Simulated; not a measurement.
Species: Fm12+. Configuration: [Hg] 5f6 6p2.

All-electron calculation, Dirac Kohn-Sham, PBE, spin-unpolarised, spherical densities, finite nucleus; open shells are shared between the two j in proportion to 2j + 1; Fermi nuclear charge, rms radius 5.89 fm (estimated from 0.836 A^(1/3) + 0.57 fm). Program: a radial shooting solver on a logarithmic mesh with Libxc functionals.

Energy parts (eV):
| part | energy |
|---|---|
| total | -948047.09 |
| kinetic | 1220464.06 |
| electron-nucleus | -2483517.35 |
| Hartree | 330032.12 |
| exchange-correlation | -15025.92 |

Orbitals (lengths in bohr, moments of r in powers of bohr; r(max) is where P^2 peaks):
orbital,occ.,eigenvalue (eV),<r^4>,<1/r>,r(max)
1s1/2,2,-142356.1,1.242e-07,143.4,0.006922
2s1/2,2,-27645.17,0.00001609,37.02,0.04254
2p1/2,2,-26785.10,8.905e-06,37.10,0.02952
2p3/2,4,-20939.09,0.00001968,25.12,0.03955
3s1/2,2,-7321.144,0.0005711,13.32,0.1207
3p1/2,2,-6918.118,0.0004748,13.26,0.1110
3p3/2,4,-5541.876,0.0008434,10.07,0.1307
3d3/2,4,-4906.430,0.0005219,9.977,0.09984
3d5/2,6,-4641.996,0.0006111,9.396,0.1049
4s1/2,2,-2110.563,0.01110,5.720,0.2675
4p1/2,2,-1922.246,0.01103,5.617,0.2626
4p3/2,4,-1548.190,0.01832,4.528,0.2997
4d3/2,4,-1250.544,0.01828,4.356,0.2863
4d5/2,6,-1184.079,0.02089,4.151,0.2965
4f5/2,6,-792.1476,0.01933,3.914,0.2473
4f7/2,8,-773.6537,0.02058,3.837,0.2517
5s1/2,2,-647.8632,0.1766,2.610,0.5433
5p1/2,2,-569.4712,0.2015,2.504,0.5537
5p3/2,4,-470.7474,0.3296,2.095,0.6262
5d3/2,4,-354.4965,0.4695,1.896,0.6596
5d5/2,6,-339.2976,0.5344,1.819,0.6814
5f5/2,2.57143,-205.7851,1.226,1.468,0.7699
5f7/2,3.42857,-202.8694,1.298,1.443,0.7819
6s1/2,2,-247.6277,2.623,1.229,1.079
6p1/2,0.666667,-219.1819,3.333,1.150,1.137
6p3/2,1.33333,-194.0278,5.111,1.001,1.276

The highest occupied level is 6p3/2 at -194.03 eV. The electron density at the nucleus is 1.218e+07 e/bohr^3.

Timing: the calculation behind this took 0.2 s of wall time on one thread (processor not recorded).
